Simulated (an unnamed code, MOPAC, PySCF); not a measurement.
Pair of molecules: HF (SMILES F) (first 2 atoms) with C3H6O (SMILES CC(C)=O); geometry from B3LYP-D3(BJ)/def2-TZVP, rigid monomers moved along the line of their centres of mass till H2···O6 is 1.87 Å.
(charge 0, multiplicity 1):
```xyz
12

F      0.548    -0.266     0.370
H     -0.028    -0.299     1.130
C      1.275     0.040     3.795
C     -0.209    -0.202     3.822
C     -0.874    -0.274     5.169
O     -0.864    -0.335     2.802
H      1.466     1.070     4.111
H      1.781    -0.609     4.511
H      1.677    -0.106     2.795
H     -1.955    -0.291     5.060
H     -0.546    -1.183     5.680
H     -0.567     0.568     5.795
```

Monomers are frozen at their geometry in the pair; levels with a basis set take the counterpoise correction. Rows marked so take none.

Correlated levels freeze the cores. Rows in 6-311+G**, 6-31G*, STO-3G carry no dispersion term and start afresh at each structure (6-31G* with six Cartesian d functions). The state that PM7 reach isn't checked; PM7 holds dispersion and hydrogen-bond terms.

Run with the unnamed code (Gaussian basis) for Hartree–Fock, density functionals and correlated methods; MOPAC for PM7 (differences of heats of formation); PySCF for 6-311+G** rows, 6-31G* rows, STO-3G rows, the dispersion terms. Each number belongs to the level named beside it.

Other levels give for the interaction energy: PBE/def2-TZVPPD -44.4; B3LYP/def2-TZVPPD -42.7; B3LYP-D3(BJ)/def2-TZVPPD -47.2; wB97M-V/def2-TZVPPD -45.6; CCSD(T)/aug-cc-pVDZ -40.4 kJ/mol.

Common cheap choices:

```tsv
level	interaction energy (kJ/mol)
PM7	-20.4
HF/STO-3G (no counterpoise)	-22.2
HF/6-31G*	-38.3
HF/6-31G* (no counterpoise)	-46.7
BP86/6-31G* (no counterpoise)	-51.1
B3LYP/6-31G*	-40.2
B3LYP/6-31G* (no counterpoise)	-54.1
B3LYP/6-311+G** (no counterpoise)	-45.1
```

The unnamed code is an electronic-structure program.
